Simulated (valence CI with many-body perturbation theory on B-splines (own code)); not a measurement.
Results of a calculation; reference values are marked as such.
## Hyperfine factors and g values of Bh34+

Level of theory: configuration interaction combined with many-body perturbation theory (CI+MBPT): five valence electrons over a frozen Dirac-Fock core [Xe] 4f14, a basis of 7 s, 7 p, 8 d, 6 f, 4 g, 1 h functions for each j, with the one-electron correlation potential Σ1, the two-electron term Σ2, the three-electron term Σ3, Breit, model QED; selected CI, second order for the rest (own B-spline code, finite nucleus).

No measured spectrum was set against this ion. As an estimate, large intervals hold to a few tenths of a per cent, small ones and those within an open d or f shell to about a per cent. The list stops below the first excitations out of the core. Only levels of the ground parity were solved; by the run's estimate the other parity begins above the list, which can be wrong where configurations are misplaced.

A/g_I is the dipole constant over the nuclear g factor μ/I (μ in nuclear magnetons, uniformly magnetised nucleus), B/Q the quadrupole constant per barn. Both hold the static response of the core; the bare values leave it out. Large factors of s and p1/2 electrons are usually good to 5 to 10 %; those of open d and f shells near neutrality can be off by tens of per cent, and small factors of p3/2, d and f electrons come from cancelling terms and can be off by a factor of two or in sign, in half-filled shells by more. B is blank for J = 1/2, where it vanishes, and for nearly pure S terms. Energies count from the lowest level.

Levels are named by their leading jj configuration (3d3/2^4 stands for four electrons in 3d with j = 3/2), which in mixed levels can hold well under half, so a name can repeat and another be missing. Letters in brackets count levels of one name in rising energy.

| Level | E (cm⁻¹) | g | A/g_I (MHz) | A/g_I bare | B/Q (MHz/b) | B/Q bare |
| --- | --- | --- | --- | --- | --- | --- |
| (5d3/2^4 5d5/2) J=5/2 | 0 | 1.254 | 6760 | 9940 | 22400 | 19900 |
| (5d3/2^3 5d5/2^2) J=5/2 [a] | 203770 | 1.335 | 1730 | 5220 | 6870 | 5860 |
| (5d3/2^3 5d5/2^2) J=7/2 [a] | 231390 | 1.175 | 9090 | 11300 | 28300 | 25800 |
| (5d3/2^3 5d5/2^2) J=3/2 [a] | 235090 | 1.136 | 13000 | 15400 | 20900 | 19100 |
| (5d3/2^3 5d5/2^2) J=11/2 | 238470 | 1.100 | 13600 | 15400 | -5030 | -5440 |
| (5d3/2^3 5d5/2^2) J=9/2 | 248830 | 1.136 | 11600 | 13600 | 26100 | 23700 |
| (5d3/2^3 5d5/2^2) J=5/2 [b] | 256880 | 1.126 | 12200 | 14200 | -2140 | -1790 |
| (5d3/2^3 5d5/2^2) J=1/2 | 265860 | 1.736 | -15800 | -8910 |  |  |
| (5d3/2^3 5d5/2^2) J=7/2 [b] | 266720 | 1.063 | 15600 | 17200 | -31500 | -28800 |
| (5d3/2^3 5d5/2^2) J=3/2 [b] | 308670 | 0.806 | 27900 | 27500 | -29200 | -26800 |
| (5d3/2^2 5d5/2^3) J=5/2 [a] | 432460 | 1.340 | -46.5 | 3050 | 1020 | 941 |
| (5d3/2^2 5d5/2^3) J=7/2 [a] | 454130 | 1.215 | 7210 | 9690 | -500 | -460 |
| (5d3/2^2 5d5/2^3) J=11/2 | 458810 | 1.098 | 13200 | 14900 | 195 | 200 |
| (5d3/2^2 5d5/2^3) J=9/2 [a] | 461690 | 1.148 | 10700 | 12700 | -1870 | -1720 |
| (5d3/2^2 5d5/2^3) J=1/2 [a] | 469330 | 0.433 | 48800 | 46300 |  |  |
| (5d3/2^2 5d5/2^3) J=13/2 | 473860 | 1.074 | 14600 | 16200 | -43.6 | -11.0 |
| (5d3/2^2 5d5/2^3) J=3/2 [a] | 475470 | 1.166 | 10100 | 12400 | -27.4 | -104 |
| (5d3/2^2 5d5/2^3) J=5/2 [b] | 477070 | 1.020 | 17300 | 18500 | -2090 | -1820 |
| (5d3/2^2 5d5/2^3) J=9/2 [b] | 492770 | 1.109 | 12800 | 14500 | 566 | 532 |
| (5d3/2^2 5d5/2^3) J=7/2 [b] | 496790 | 0.989 | 19100 | 20100 | -741 | -633 |
| (5d3/2^2 5d5/2^3) J=5/2 [c] | 499390 | 1.057 | 15400 | 16900 | 1580 | 1350 |
| (5d3/2^2 5d5/2^3) J=3/2 [b] | 500010 | 0.870 | 25100 | 25200 | 1830 | 1750 |
| (5d3/2^2 5d5/2^3) J=1/2 [b] | 514180 | 1.748 | -19600 | -13300 |  |  |
| (5d3/2^2 5d5/2^3) J=7/2 [c] | 517290 | 1.034 | 16800 | 18100 | 385 | 319 |
| (5d3/2^2 5d5/2^3) J=9/2 [c] | 536900 | 1.106 | 12900 | 14700 | 5040 | 4750 |
| (5d3/2^2 5d5/2^3) J=3/2 [c] | 567350 | 1.185 | 8910 | 11200 | -4200 | -3890 |
| (5d3/2^2 5d5/2^3) J=5/2 [d] | 579120 | 1.183 | 8970 | 11300 | 3850 | 3640 |
| (5d3/2 5d5/2^4) J=5/2 [a] | 688700 | 1.260 | 3670 | 6100 | -8270 | -7210 |
| (5d3/2 5d5/2^4) J=7/2 [a] | 711380 | 1.188 | 8720 | 11000 | -30300 | -27700 |
| (5d3/2 5d5/2^4) J=3/2 [a] | 716500 | 1.024 | 15600 | 16400 | -21600 | -19700 |
| (5d3/2 5d5/2^4) J=11/2 | 718680 | 1.079 | 14100 | 15600 | 4780 | 5230 |
| (5d3/2 5d5/2^4) J=9/2 | 731530 | 1.121 | 11900 | 13700 | -29700 | -27000 |
| (5d3/2 5d5/2^4) J=5/2 [b] | 741430 | 1.114 | 12300 | 14100 | 4390 | 3940 |
| (5d3/2 5d5/2^4) J=7/2 [b] | 748600 | 1.026 | 16600 | 17700 | 34300 | 31400 |
| (5d3/2 5d5/2^4) J=1/2 | 760700 | 1.406 | -8570 | -6520 |  |  |
| (5d3/2 5d5/2^4) J=3/2 [b] | 800770 | 0.855 | 26900 | 27200 | 32400 | 29700 |

Cost: the calculation behind this took 5.2 min of wall time on one thread of Arm Neoverse V2. The host was shared with other jobs.
